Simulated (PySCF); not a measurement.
Heavy-atom effects in `[F][Zr]([F])([F])[F]`, F₄Zr

Bonds: Zr1-F2 1.896 Å, Zr1-F3 1.894 Å, Zr1-F4 1.895 Å, Zr1-F5 1.895 Å.

Method: GIAO shieldings at PBE0/pcJ-1 (dyall-v2z on Zr), isolated molecule, finite nuclei, structure from PBE0-D3(BJ)/def2-SVP; PySCF 2.14.0.

Equivalent atoms are averaged.

Isotropic shieldings, without relativity:
| atoms | σ (ppm) |
| --- | --- |
| Zr1 | 1739 |
| F2/F3/F4/F5 | -31.9 |

Task: Give the shieldings of the two-component calculation and the changes.

Result: 
| atoms | place against the nearest atom past Zn | scalar change | spin change | σ, full (ppm) |
| --- | --- | --- | --- | --- |
| Zr1 | itself | +109 | +389 | 2236 |
| F2/F3/F4/F5 | bonded | +27.6 | +3.2 | -1.1 |

Scalar change: spin-free X2C less non-relativistic. Spin change: spin–orbit X2C less spin-free X2C; at a heavy nucleus it also holds the spin-dependent field terms, which shield all compounds of the element alike (a few ppm at F already).

Task: How much does spin–orbit coupling lower the total energy, and what happens to the HOMO–LUMO gap?

Result: With screened-nuclear spin–orbit coupling the energy falls by 5.2 eV, nearly all of it in the cores of the heavy atoms; the gap goes from 10.85 to 10.82 eV.

Timing: 3 timed runs behind this (PBE0/pcJ-1 Zr:dyall-v2z NMR shielding; inputs of 5 atoms) took 56 s to 4.7 min of wall time each, on one thread of Arm Neoverse N1. The hosts were shared with other jobs.
